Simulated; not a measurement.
Reactions of C2H5BF2, SMILES `CCB(F)F`.

Isolated molecules relaxed with PBE0-D4/def2-TZVP; ΔE leaves out vibrations. CCSD(T)/CBS is the MP2 limit (def2-TZVPP, def2-QZVPP) plus CCSD(T) − MP2 in def2-TZVPP, frozen cores. This one scheme is used for every species. Functionals use def2-TZVPP. B3LYP here is the variant with VWN-RPA as its local correlation; programs differ in this. Triplets are unrestricted, without spin–orbit coupling. def2 core potentials past Kr. For Ge, I outer-core shells are correlated without core-valence functions, which leaves a few kJ/mol of doubt a bond. Scalar relativity is left out up to krypton. Each species was taken in one conformer, which may not be the lowest.

```json
{"reaction": "`CCB(F)F` + `C#N` → `N#CB(F)F` + ethane", "CCSD(T)/CBS(def2) (kcal/mol)": "?"}
{"reaction": "`CCB(F)F` + benzene → `FB(F)c1ccccc1` + ethane", "CCSD(T)/CBS(def2) (kcal/mol)": "-4.4"}
{"reaction": "`CCB(F)F` + `CCCl` → `CCC(C)Cl` + `FBF`", "CCSD(T)/CBS(def2) (kcal/mol)": "7.0"}
{"reaction": "`CCB(F)F` + CH₃NH₂ → `CNB(F)F` + ethane", "CCSD(T)/CBS(def2) (kcal/mol)": "-27.0"}
{"reaction": "`CCB(F)F` + `[AlH2][I]` → `C[CH2][AlH][I]` + `FBF`", "CCSD(T)/CBS(def2) (kcal/mol)": "?"}
{"reaction": "`CCB(F)F` → `CB(F)F` + `[CH2]` (triplet)", "CCSD(T)/CBS(def2) (kcal/mol)": "101.7"}
{"reaction": "`CCB(F)F` + CH₄ → `CCB(C)F` + H–F", "CCSD(T)/CBS(def2) (kcal/mol)": "?"}
{"reaction": "`CCB(F)F` + H₂ → `CB(F)F` + CH₄", "CCSD(T)/CBS(def2) (kcal/mol)": "-18.5"}
{"reaction": "`CCB(F)F` + `[SiH3][O][Ge][Cl]` → `FB(F)O[SiH3]` + `C[CH2][Ge][Cl]`", "CCSD(T)/CBS(def2) (kcal/mol)": "1.4"}
{"reaction": "`CCB(F)F` + dimethylamine → `CN(C)C` + `CB(F)F`", "CCSD(T)/CBS(def2) (kcal/mol)": "1.3"}
```

Question: Fill in the missing values. (Best estimate.)

Answer: the program gave: `CCB(F)F` + `C#N` → `N#CB(F)F` + ethane: -4.4 kcal/mol; `CCB(F)F` + `[AlH2][I]` → `C[CH2][AlH][I]` + `FBF`: +2.3 kcal/mol; `CCB(F)F` + CH₄ → `CCB(C)F` + H–F: +36.2 kcal/mol.

Largest T1 diagnostic: 0.014, for `N#CB(F)F`.

Wall-clock times of runs on species here (2 to 14 atoms): PBE0-D4/def2-TZVPP single point (24 runs), 0.05 to 4.8 s each on 2 to 4 threads, plus one NVIDIA H100 GPU for one of the runs; PBE0-D4/def2-TZVP vibrational analysis (22 runs), 0.15 s to 3.1 min each on 2 to 4 threads, plus one NVIDIA H100 GPU for one of the runs. They ran on various AMD EPYC, Arm Neoverse and Intel Xeon processors (where recorded). Some hosts and some GPUs were shared, so the times are rough. The program was a development build.
